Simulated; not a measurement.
Au(NCMe)Me (C3H6AuN), relaxed as a singlet with RKS r2SCAN-D4/def2-SVP, starting from the GFN2-xTB geometry. Force threshold 0.02 eV/Å.

In the def2 sets Au takes a core potential; there is no spin–orbit coupling.

Start:

```xyz
11

Au    1.087   -0.796   -0.008
N    -0.477    0.345    0.039
C    -1.403    1.024    0.043
C    -2.556    1.869    0.049
H    -2.274    2.869    0.378
H    -3.303    1.462    0.730
H    -2.974    1.924   -0.956
C     2.715   -1.985   -0.060
H     3.496   -1.614   -0.724
H     2.499   -2.995   -0.403
H     3.191   -2.102    0.912
```

```json
{"step": "1", "energy (eV)": "-8387.6510", "largest force component (eV/Å)": "1.474", "SCF passes": "19"}
{"step": "2", "energy (eV)": "-8387.7668", "largest force component (eV/Å)": "0.883", "SCF passes": "22"}
{"step": "3", "energy (eV)": "-8387.7888", "largest force component (eV/Å)": "0.169", "SCF passes": "21"}
{"step": "4", "energy (eV)": "-8387.7900", "largest force component (eV/Å)": "0.018", "SCF passes": "22"}
```

Force components are those of the run's own axes.

End:

Cartesian coordinates in Å:
```
Au 1.161 -0.851 -0.009
N -0.503 0.365 0.032
C -1.439 1.050 0.040
C -2.607 1.906 0.051
H -2.331 2.918 0.383
H -3.366 1.501 0.737
H -3.039 1.969 -0.959
C 2.793 -2.041 -0.062
H 3.558 -1.631 -0.743
H 2.530 -3.053 -0.412
H 3.241 -2.132 0.942
```

By distances, no bond broke or formed. The bond that changes most is Au1–N2, from 1.94 to 2.06 Å (atoms count from 1).

No frequencies were taken in this run, so the end may be a saddle point.

Hardware: 4 threads of Arm Neoverse V1 on a shared host. Wall time 7.5 s.
